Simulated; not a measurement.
All-electron atom: Ta4+ in [Xe] 4f14 5d1 (the NIST ground configuration).

All-electron calculation, Dirac Kohn-Sham, exchange-only LDA, spin-unpolarised, spherical densities, finite nucleus; open shells fill j = l - 1/2 first; Fermi nuclear charge, rms radius 5.3507 fm. Program: a radial shooting solver on a logarithmic mesh with Libxc functionals.

Energy parts (hartree):
total: -15603.9919
kinetic: 17510.9269
electron-nucleus: -38826.2015
Hartree: 6010.6313
exchange: -299.3487

Orbitals (lengths in bohr, moments of r in powers of bohr; <r^-3> diverges for s and p1/2; r(90%) holds 90 % of the orbital's charge):
orbital  occ.  eigenvalue (hartree)  r(90%)  <r^-3>   <1/r>      <r^2>  small-component weight
1s1/2       2             -2470.889  0.0340       -   85.33  0.0004795                7.55e-02
2s1/2       2             -425.5374   0.122       -   20.73   0.007327                1.71e-02
2p1/2       2             -406.9741   0.108       -   20.71   0.005236                1.71e-02
2p3/2       4             -360.3510   0.118   15560   17.49   0.006439                1.55e-02
3s1/2       2             -98.59621   0.301       -   7.603    0.04796                5.59e-03
3p1/2       2             -90.30610   0.292       -   7.525    0.04403                5.55e-03
3p3/2       4             -80.27223   0.313    3498   6.694    0.05066                5.08e-03
3d3/2       4             -66.18870   0.285   603.9   6.589    0.03935                4.97e-03
3d5/2       6             -64.00104   0.291   516.0   6.392    0.04117                4.84e-03
4s1/2       2             -21.25437   0.660       -   3.195     0.2382                1.84e-03
4p1/2       2             -17.83438   0.677       -   3.087     0.2461                1.75e-03
4p3/2       4             -15.51599   0.725   807.6   2.795     0.2824                1.57e-03
4d3/2       4              -9.87710   0.776   121.6   2.579     0.3100                1.38e-03
4d5/2       6              -9.45122   0.794   101.7   2.508     0.3239                1.33e-03
5s1/2       2              -4.15499    1.57       -   1.233      1.340                4.06e-04
5p1/2       2              -3.14737    1.74       -   1.109      1.625                3.36e-04
5p3/2       4              -2.80947    1.88   116.3   1.011      1.893                2.91e-04
4f5/2       6              -2.43467    1.05   17.84   2.023     0.5022                9.16e-04
4f7/2       8              -2.36149    1.07   17.00   1.993     0.5196                8.95e-04
5d3/2       1              -1.48522    2.58   9.991  0.7417      3.409                1.60e-04
5d5/2       0              -1.45092    2.64   8.297  0.7234      3.561                1.54e-04
6s1/2       0              -1.31391    3.58       -  0.5104      7.132                9.13e-05
6p1/2       0              -1.05685    4.08       -  0.4495      9.211                7.42e-05
6p3/2       0              -0.99346    4.31   22.59  0.4238      10.31                6.83e-05
6d3/2       0              -0.65139    5.81   2.352  0.3232      18.62                4.47e-05
6d5/2       0              -0.64320    5.89   2.000  0.3188      19.13                4.38e-05
5f5/2       0              -0.58863    5.32  0.4039  0.3412      14.56                3.85e-05
5f7/2       0              -0.58704    5.34  0.4031  0.3402      14.69                3.88e-05

The highest occupied level is 5d3/2 at -40.415 eV. For comparison, the ionisation energy in NIST's Atomic Spectra Database is 48.27 eV (semi-empirical). In exact Kohn-Sham theory the highest level is minus the ionisation energy, but local and semilocal functionals leave it too shallow, through self-interaction and a potential that decays too fast; potentials with the right tail come closer. The electron density at the nucleus is 1.307e+06 e/bohr^3.

Beside tabulated values, note that spin-unpolarised runs miss the spin-polarisation part of the exchange energy of open shells.

Timing: the run behind this needed 0.24 s of wall time on one thread (processor not recorded).
